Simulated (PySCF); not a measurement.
Species: `C=C[Si@H](C)N([SiH3])[SiH2]O`. The columns A, B, C and D hold Mulliken, IAO, Hirshfeld and ESP-fitted charges (e) of one PBE0/pcSseg-1 density (PySCF), in a shuffled order. Coordinates in Å (GFN2-xTB); the density's dipole moment is (1.37, 0.09, 0.62) D.

| atom | x | y | z | A | B | C | D |
| --- | --- | --- | --- | --- | --- | --- | --- |
| C1 | 1.850 | 1.919 | -0.043 | -0.294 | -0.288 | -0.196 | -0.077 |
| C2 | 2.019 | 0.611 | -0.158 | -0.419 | -0.426 | -0.515 | -0.128 |
| Si3 | 0.772 | -0.710 | 0.380 | +0.819 | +1.014 | +0.969 | +0.396 |
| C4 | 0.768 | -2.096 | -0.917 | -0.736 | -0.736 | -0.629 | -0.218 |
| N5 | -0.819 | -0.010 | 0.565 | -0.591 | -1.049 | -1.111 | -0.349 |
| Si6 | -1.835 | -0.432 | 1.912 | +0.447 | +0.740 | +0.628 | +0.346 |
| Si7 | -1.567 | 0.856 | -0.756 | +0.731 | +1.108 | +0.916 | +0.412 |
| O8 | -0.546 | 1.053 | -1.997 | -0.661 | -0.790 | -0.553 | -0.302 |
| H9 | 2.595 | 2.639 | -0.353 | +0.166 | +0.153 | +0.126 | +0.051 |
| H10 | 0.945 | 2.328 | 0.379 | +0.144 | +0.145 | +0.139 | +0.046 |
| H11 | 2.952 | 0.250 | -0.577 | +0.191 | +0.154 | +0.131 | +0.045 |
| H12 | 1.177 | -1.219 | 1.699 | -0.160 | -0.133 | -0.075 | -0.081 |
| H13 | 0.452 | -1.724 | -1.887 | +0.188 | +0.163 | +0.153 | +0.042 |
| H14 | 0.085 | -2.889 | -0.630 | +0.178 | +0.158 | +0.139 | +0.043 |
| H15 | 1.755 | -2.536 | -1.031 | +0.164 | +0.154 | +0.132 | +0.041 |
| H16 | -2.785 | 0.661 | 2.111 | -0.101 | -0.127 | -0.100 | -0.075 |
| H17 | -0.971 | -0.599 | 3.078 | -0.089 | -0.122 | -0.089 | -0.074 |
| H18 | -2.564 | -1.675 | 1.632 | -0.109 | -0.145 | -0.086 | -0.084 |
| H19 | -2.648 | 0.097 | -1.371 | -0.117 | -0.157 | -0.112 | -0.083 |
| H20 | -1.992 | 2.149 | -0.213 | -0.153 | -0.173 | -0.120 | -0.091 |
| H21 | 0.348 | 1.346 | -1.825 | +0.401 | +0.357 | +0.252 | +0.139 |

Problem. Which column most likely holds the ESP-fitted charges?

Solution. A. Σ q r misses the density's dipole by 0.02 D (A), 0.64 D (D), 2.59 D (B), 2.91 D (C). Charges fitted to the outside potential are the only set here that is tied to the molecule's multipoles.

Problem. And the Hirshfeld charges?

Solution. D. The mean sizes are 0.149 e (D), 0.327 e (A), 0.341 e (C), 0.395 e (B), and Hirshfeld charges are commonly the smallest of these schemes.

As computed, A = ESP-fitted, B = IAO, C = Mulliken, D = Hirshfeld. Hydrogens on carbon: ESP-fitted +0.14 to +0.19, IAO +0.15 to +0.16, Mulliken +0.13 to +0.15, Hirshfeld +0.04 to +0.05 e.

The IAO scheme projects the occupied orbitals on a minimal set of polarised atomic orbitals and counts the electrons in each atom's part of it. The Mulliken scheme counts on each atom the diagonal of the density matrix times the overlap matrix over that atom's basis functions.

Geometry: GFN2-xTB, one conformer, isolated molecule.

The run behind these numbers computed NMR shieldings as well. On Arm Neoverse V1, one thread, no GPU (shared host), this took 90 s wall and 1.1 GiB of memory at its peak.

Shape of the structure used: `[CH2:1]=[CH:2][Si@H:3]([CH3:4])[N:5]([SiH3:6])[SiH2:7][OH:8]`: C1–C2–Si3–C4 141°, C2–Si3–N5–Si6 -138°, Si3–N5–Si7–O8 -7°, H–O8–Si7–N5 -46°.
